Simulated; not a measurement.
Reactions of C₃H₄ClF (`C=C(F)CCl`).

Computed with an electronic-structure code on PBE0-D4/def2-TZVP structures; ΔE is electronic, products minus reactants. CBS: MP2 limit from def2 TZ/QZ plus the TZ coupled-cluster correction, frozen cores. This one scheme is used for every species, atoms too. DFT in def2-TZVPP. Open shells (•) are unrestricted, without spin–orbit coupling. Spin–orbit coupling would lower the free atoms: a little for C, Cl, F. One conformer a species, not always the lowest.

```
                                           reaction  ωB97M-V (kcal/mol)  CCSD/CBS(def2) (kcal/mol)  B2PLYP (kcal/mol)
               `C=C(F)CCl` + HCl → `ClCCl` + `C=CF`                11.8                       12.0               11.2
              `C=C(F)CCl` + H₂O → `C=C(O)CCl` + H–F                -2.6                       -3.3               -2.9
  `C=C(F)CCl` + `C=C(F)F` → `C=C(F)C=C(F)F` + `CCl`                -1.3                       -0.9               -2.3
`C=C(F)CCl` + `C[SiH2]O` → `C=C(F)O[SiH2]C` + `CCl`                 2.0                        4.0                2.5
               `C=C(F)CCl` + H₂S → `C=C(F)CS` + HCl                -3.8                       -3.9               -3.4
            `C=C(F)CCl` + `CBO` → `OBCCCl` + `C=CF`                 3.8                        3.3                4.1
       `C=C(F)CCl` → `C=C(F)Cl` + `[CH2]` (triplet)               107.1                      104.9              104.4
               `C=C(F)CCl` + H–F → `C=C(F)CF` + HCl                 4.0                        5.8                4.2
                        `C=C(F)CCl` → `C/C(Cl)=C/F`                 0.8                        1.0                0.6
               `C=C(F)CCl` → 3 C• + Cl• + F• + 4 H•               852.2                      832.4              840.2
```

Question: Give the CCSD(T)/CBS values in the same order. (An estimate is asked.)

Answer: The calculation gave: 11.9, -3.7, -1.2, 4.2, -4.0, 3.4, 107.2, 6.6, 0.7, 847.7 kcal/mol.

Largest T1 diagnostic: 0.013, for `C=C(F)C=C(F)F`.

Wall-clock times of runs on species here (2 to 13 atoms): PBE0-D4/def2-TZVPP single point (20 runs), 0.15 to 12 s each on 2 to 4 threads, plus one NVIDIA H100 GPU for one of the runs; PBE0-D4/def2-TZVP vibrational analysis (17 runs), 0.8 s to 6.2 min each on 2 to 4 threads. They ran on various AMD EPYC, Arm Neoverse and Intel Xeon processors (where recorded). Some hosts and some GPUs were shared, so the times are rough. The program was a development build.
